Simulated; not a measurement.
Values are calculated unless marked as measured or tabulated.
Valence configurations of Db II (all share [Rn]). Code: a radial shooting solver on a logarithmic mesh with Libxc functionals. Model: Dirac Kohn-Sham, BLYP, spin-unpolarised, spherical densities, finite nucleus; open shells fill j = l - 1/2 first; Fermi nuclear charge, rms radius 5.96 fm (estimated from 0.836 A^(1/3) + 0.57 fm). Order these by energy: 5f13 6d2 7s2 7p1; 5f10 6d4 7s2 7p2; 5f13 6d3 7s2; 5f14 6d2 7p2; 5f12 6d2 7s2 7p2; 5f13.5 6d2.5 7s2; 5f14 6d2 7s2; 5f11 6d2 7s2 7p3; 5f14 6d3 7s1; 5f13.5 6d2 7s2 7p0.5.

Answer. From the lowest, in eV above it: 5f14 6d2 7s2 0.000; 5f14 6d3 7s1 2.228; 5f13.5 6d2.5 7s2 9.728; 5f14 6d2 7p2 10.312; 5f13.5 6d2 7s2 7p0.5 11.596; 5f13 6d3 7s2 20.451; 5f13 6d2 7s2 7p1 24.951; 5f12 6d2 7s2 7p2 57.103; 5f11 6d2 7s2 7p3 100.08; 5f10 6d4 7s2 7p2 122.50. NIST lists [Rn] 5f14 6d2 7s2 as the ground configuration; this level of theory agrees among the configurations tried. The energies are those of spherical spin-averaged densities, not of single terms.

Run times: 10 timed runs behind this took 0.22 to 0.24 s of wall time each (median 0.23 s), on one thread (processor not recorded).
